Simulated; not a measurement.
Compare A (`CBC(F)Cl`) with its isomer B (`CB(Cl)CF`).

Gas-phase electronic energies from the program, PBE0-D4/def2-TZVP geometries. CCSD(T)/CBS is the MP2 limit (def2-TZVPP, def2-QZVPP) plus CCSD(T) − MP2 in def2-TZVPP, frozen cores. DFT in def2-TZVPP. B3LYP here is the variant with VWN-RPA as its local correlation; programs differ in this. One conformer a species, not always the lowest. Close contacts that the SMILES don't draw, and that count in the energies: Cl···B 2.39 Å in `CBC(F)Cl`.

A:

```xyz
10

C     0.918    0.993    0.210
B    -0.480    0.381   -0.070
C    -0.736   -1.159    0.051
F     0.175   -1.911    0.710
Cl   -0.475   -1.312   -1.750
H     1.169    1.807   -0.474
H     0.859    1.451    1.208
H     1.732    0.268    0.236
H    -1.433    1.043   -0.363
H    -1.730   -1.560    0.242
```

B:

```xyz
10

C     0.0123   -1.2231    0.6792
B     0.0247   -0.2354   -0.5121
Cl    0.1296   -0.7946   -2.1787
C    -0.0412    1.3221   -0.3414
F    -0.1173    1.7175    0.9873
H     0.9086   -1.0464    1.2871
H    -0.8254   -0.9921    1.3459
H    -0.0204   -2.2740    0.3955
H    -0.9119    1.7295   -0.8718
H     0.8410    1.7965   -0.7910
```

(1) Which isomer does CCSD(T)/CBS put lower? Give the gap. (An estimate is asked.)

(2) Give E(B) − E(A) in kJ/mol with CCSD/def2-TZVPP, r2SCAN-D4, B3LYP-D4, CCSD(T)/def2-TZVPP, ωB97M-V, PBE0-D4, B2PLYP. (An estimate is asked.)

Largest T1 diagnostic: 0.012.

## Answers

(1) Computed: B, by 150.3 kJ/mol.

(2) The calculation gave: CCSD/def2-TZVPP -153.4, r2SCAN-D4 -146.6, B3LYP-D4 -147.6, CCSD(T)/def2-TZVPP -149.8, ωB97M-V -149.3, PBE0-D4 -148.0, B2PLYP -150.3. None reverses the order clearly.

From PBE to PBE0 (25 % exact exchange), in def2-TZVPP and without D4, E(B) − E(A) moves by −7.3 kJ/mol. In def2-TZVPP, CCSD(T) changes the Hartree–Fock value by +12.2 kJ/mol (the triples alone add +3.6 kJ/mol) and MP2 changes it by +9.2 kJ/mol.

Wall times of runs on species here (10 atoms): PBE0-D4/def2-TZVPP single point (2 runs), 1.9 to 2.1 s each; r2SCAN-D4/def2-TZVPP single point (2 runs), 2.8 to 3.3 s each; B97M-V/def2-TZVPP single point, 5.5 s; MP2/def2-QZVPP single point (2 runs), 13 to 15 s each; PBE0-D4/def2-TZVP relaxation (2 runs), 32 to 60 s each; PBE0-D4/def2-TZVP vibrational analysis, 1.8 min. They ran on 4 threads of Arm Neoverse V2 or Intel Xeon Platinum 8488C. The hosts were shared with other jobs. The program was a development build.
